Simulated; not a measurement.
`[F][Zn][CH2]S` + `NCN[SiH3]` → `N[CH2][Zn][F]` + `[SiH3]NCS`  (redistribution)

Gas-phase electronic energies from the program, PBE0-D4/def2-TZVP geometries. CBS: MP2 limit from def2 TZ/QZ plus the TZ coupled-cluster correction, frozen cores. Functionals use def2-TZVPP. B3LYP here is the variant with VWN-RPA as its local correlation; programs differ in this. Scalar relativity is left out up to krypton. One conformer a species, not always the lowest.

`[F][Zn][CH2]S`:

Cartesian coordinates in Å:
```
F 1.728 -2.580 0.184
Zn 0.661 -1.233 -0.152
C -0.481 0.282 -0.467
S 0.013 1.719 0.529
H -1.539 0.062 -0.332
H -0.347 0.603 -1.503
H -0.035 1.148 1.742
```

`NCN[SiH3]`:

```xyz
12

N     0.826   -0.597    1.802
C     0.295    0.358    0.852
N    -0.544   -0.323   -0.095
Si   -0.702    0.112   -1.746
H     1.325   -0.131    2.549
H     1.463   -1.235    1.341
H     1.064    0.897    0.275
H    -0.251    1.117    1.431
H    -1.258   -0.878    0.351
H    -1.416    1.400   -2.006
H    -1.462   -0.972   -2.419
H     0.659    0.252   -2.333
```

`N[CH2][Zn][F]`:

Cartesian coordinates in Å:
```
N -1.072 0.317 -0.583
C -0.180 -0.056 0.510
Zn 1.670 -0.006 -0.061
F 3.346 0.046 -0.583
H -1.075 -0.384 -1.312
H -2.028 0.399 -0.255
H -0.256 0.703 1.295
H -0.405 -1.020 0.989
```

`[SiH3]NCS`:

Z-matrix (Å, degrees):
```
Si
N 1 1.728
H 1 1.490 2 115.5
H 1 1.485 2 106.9 3 120.5
H 1 1.486 2 107.0 3 -120.2
C 2 1.425 1 123.6 3 73.9
H 2 1.009 1 118.0 3 -79.4
S 6 1.847 2 111.1 1 -82.2
H 6 1.091 2 111.1 1 157.5
H 6 1.091 2 109.5 1 37.5
H 8 1.344 6 97.1 2 -174.9
```

| level | ΔE (kJ/mol) | difference from CCSD(T)/CBS |
| --- | --- | --- |
| PBE-D4 | 23.4 | -5.0 |
| r2SCAN-D4 | 27.4 | -1.0 |
| PBE0-D4 | 26.7 | -1.7 |
| B3LYP-D4 | 23.3 | -5.1 |
| ωB97X-V | 27.3 | -1.1 |
| ωB97M-V | 27.1 | -1.3 |
| B2PLYP | 26.9 | -1.5 |
| PBE | 24.5 | -3.9 |
| r2SCAN | 27.6 | -0.8 |
| PBE0 | 27.7 | -0.7 |
| B3LYP | 25.2 | -3.2 |
| HF/def2-TZVPP | 33.2 | 4.8 |
| MP2/def2-TZVPP | 28.3 | -0.1 |
| SCS-MP2/def2-TZVPP | 27.9 | -0.5 |
| CCSD/def2-TZVPP | 28.8 | 0.4 |
| CCSD(T)/def2-TZVPP | 28.0 | -0.4 |
| HF/def2-QZVPP | 33.6 | 5.2 |
| MP2/def2-QZVPP | 28.6 | 0.2 |
| SCS-MP2/def2-QZVPP | 28.3 | -0.1 |
| HF/CBS(def2) | 33.7 | 5.3 |
| MP2/CBS(def2) | 28.6 | 0.2 |
| CCSD/CBS(def2) | 29.2 | 0.8 |
| CCSD(T)/CBS | 28.4 | 0 |

Largest T1 diagnostic among the species: 0.016.

From PBE to PBE0 (25 % exact exchange), in def2-TZVPP and without D4, ΔE moves by +3.2 kJ/mol. In def2-TZVPP, CCSD(T) changes the Hartree–Fock value by −5.2 kJ/mol (the triples alone add −0.8 kJ/mol) and MP2 changes it by −4.9 kJ/mol.

CCSD(T)/CBS has its own doubt, a few kJ/mol, so smaller differences from it don't rank the levels.

Wall-clock times of runs on species here (7 to 12 atoms): PBE-D4/def2-TZVPP single point (4 runs), 1.9 to 2.1 s each; B3LYP-D4/def2-TZVPP single point (4 runs), 3.4 to 3.9 s each; wB97X-V/def2-TZVPP single point (4 runs), 5.5 to 6.5 s each; wB97M-V/def2-TZVPP single point (4 runs), 8.5 to 9.5 s each; PBE0-D4/def2-TZVP relaxation (4 runs), 17 to 26 s each; CCSD(T)/def2-TZVPP single point (2 runs), 71 to 92 s each. They ran on 4 threads of Arm Neoverse V1 or Arm Neoverse V2 (where recorded). Some hosts were shared, and the program was a development build.
